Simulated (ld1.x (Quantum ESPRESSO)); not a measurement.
PBE ultrasoft dataset for gadolinium, scalar-relativistic all-electron reference.

| Property | Result |
| --- | --- |
| Element | Gd |
| Generator | ld1.x (Quantum ESPRESSO) 7.5 |
| Type | ultrasoft |
| Functional | PBE |
| Relativity | scalar-relativistic |
| Frozen core | [Xe] |
| Valence charge | 10 |
| Reference configuration | 4f7 5d1 6s1.75 6p0.25 |
| Partial waves | 6s (bound): rcut 2.40, rcutus 2.95 bohr; 6s channel at 1.9 Ry: rcut 2.40, rcutus 2.95 bohr; 6p (bound): rcut 3.25, rcutus 4.45 bohr; 6p channel at 3.25 Ry: rcut 3.25, rcutus 4.45 bohr; 5d (bound): rcut 2.15, rcutus 2.50 bohr; 5d channel at 0.4 Ry: rcut 2.15, rcutus 2.50 bohr; 4f (bound): rcut 1.15, rcutus 1.55 bohr; 4f channel at 3.1 Ry: rcut 1.15, rcutus 1.55 bohr |
| Local potential | all-electron potential smoothed inside 3.70 bohr (lloc = -2) |
| Core correction | none |
| Augmentation charge | PSQ, radius 1.15 bohr |

All-electron outer shells of the reference configuration (PBE, scalar-relativistic, ld1.x):

```tsv
shell	level (eV)	outermost node (bohr)	outermost maximum (bohr)
5s	-50.08	0.65	1.20
5p	-27.60	0.70	1.35
4f	-9.03	–	0.56
6s	-4.32	1.60	3.37
5d	-2.80	0.79	1.95
6p	-1.49	1.92	4.55
```

Task: Is a potential produced?

Result: No. ld1.x (Quantum ESPRESSO) 7.5 stopped with "chargeps: negative rho": the pseudo-density turned negative during the self-consistent test, most likely because a state had been found with a wrong node count and its wave set to zero before. Before that it printed "Warning: n=1, l=0 expected 0 nodes, found 1".

The run behind this lasted 0.73 s of wall time on one thread (processor not recorded).
